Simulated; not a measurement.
Computed with an electronic-structure code on PBE0-D4/def2-TZVP structures; ΔE is electronic, products minus reactants. CBS: MP2 limit from def2 TZ/QZ plus the TZ coupled-cluster correction, frozen cores. Functionals use def2-TZVPP. B3LYP here is the variant with VWN-RPA as its local correlation; programs differ in this. One conformer a species, not always the lowest.

Consider the cleavage of the B–Si bond: `B[SiH](O)F` + `[OH][AlH][CH2]S` → `B[O][AlH][CH2]S` + `O[SiH2]F`.

```tsv
level	ΔE (kJ/mol)	difference from CCSD(T)/CBS
r2SCAN-D4	-173.2	-1.4
PBE0-D4	-167.2	4.6
B3LYP-D4	-177.8	-6.0
ωB97X-V	-170.1	1.7
B2PLYP	-179.2	-7.4
PBE	-163.4	8.4
PBE0	-167.2	4.6
B3LYP	-178.3	-6.5
HF/def2-TZVPP	-188.1	-16.3
MP2/def2-TZVPP	-179.1	-7.3
SCS-MP2/def2-TZVPP	-179.8	-8.0
CCSD/def2-TZVPP	-174.3	-2.5
HF/def2-QZVPP	-189.5	-17.7
MP2/def2-QZVPP	-178.7	-6.9
MP2/CBS(def2)	-177.5	-5.7
CCSD/CBS(def2)	-172.6	-0.8
CCSD(T)/CBS	-171.8	0
```

Largest T1 diagnostic among the species: 0.013.

In def2-TZVPP, CCSD(T) changes the Hartree–Fock value by +14.5 kJ/mol (the triples alone add +0.7 kJ/mol) and MP2 changes it by +8.9 kJ/mol. From PBE to PBE0 (25 % exact exchange), in def2-TZVPP and without D4, ΔE moves by −3.8 kJ/mol.

CCSD(T)/CBS has its own doubt, a few kJ/mol and more with outer-core shells, so smaller differences from it don't rank the levels.

Wall-clock times of runs on species here (6 to 11 atoms): PBE0-D4/def2-TZVPP single point (4 runs), 1.4 to 4.1 s each on 2 to 4 threads; PBE0-D4/def2-TZVP vibrational analysis (3 runs), 38 s to 2.5 min each on 2 threads. They ran on Arm Neoverse V1 or Arm Neoverse V2 (where recorded). Some hosts were shared, and the program was a development build.
